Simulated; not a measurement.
The numbers below are computed, except where a source is named.
Species: Ds. Configuration: [Rn] 5f14 6d9 7s1 (a chosen configuration; the ground configuration is not known). Code: a radial shooting solver on a logarithmic mesh with Libxc functionals. Model: Dirac Kohn-Sham, LDA (Slater exchange, Perdew-Wang correlation), spin-unpolarised, spherical densities, point nucleus; open shells are shared between the two j in proportion to 2j + 1.

X-ray form factor f0, the Fourier transform of the density (f0(0) = 110):

sin(theta)/lambda (1/angstrom)  f0 (electrons)
0.05                                   108.577
0.1                                    104.820
0.15                                    99.798
0.2                                     94.405
0.25                                    89.126
0.3                                     84.152
0.4                                     75.256
0.5                                     67.675
0.6                                     61.232
0.8                                     51.105
1                                       43.745
1.25                                    37.094
1.5                                     32.069
2                                       24.259

Run time: the calculation behind this took 0.22 s of wall time on one thread (processor not recorded).
